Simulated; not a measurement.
Spin states of WH4, started square planar. Each multiplicity (1, 3) was relaxed separately, from its own PBE0/def2-TZVP with def2 ECPs geometry; that of the singlet:

```xyz
5

W      0.0001    -0.0001     0.0000
H      1.6649    -0.0640     0.3451
H     -0.4267     1.4199    -0.8344
H     -0.9510     0.0461     1.4100
H     -0.2871    -1.4018    -0.9206
```

Charge 0. Energies are electronic, without zero-point terms. Only these multiplicities were tried. The multiplicity alone is fixed; the spatial state is the one that the search reached.

Results with CCSD(T)/def2-TZVP with def2 ECPs (unrestricted):

```tsv
state	ΔE (kcal/mol)	<S²> of the reference	point group	bonding	Hessian
broken-symmetry M_S = 0 state	7.9	1.00	D2d	same bonds, tetrahedral	minimum
triplet	0.0	2.05	Td	same bonds, tetrahedral	minimum
```

- broken-symmetry M_S = 0 state: distances W1–H2 1.712 Å, W1–H3 1.712 Å, W1–H4 1.712 Å, W1–H5 1.712 Å; angles at W1 107, 107, 111, 111, 111, 111°.
- triplet: distances W1–H2 1.712 Å, W1–H3 1.712 Å, W1–H4 1.712 Å, W1–H5 1.712 Å; angles at W1 109, 109, 109, 109, 109, 109°.

Frozen orbitals beyond the core potentials: 0. Spin–orbit coupling is left out, which matters for heavy atoms.
broken-symmetry M_S = 0 state: With <S²> = 1.00 for the reference, this M_S = 0 solution mixes singlet and triplet and is not a pure singlet.
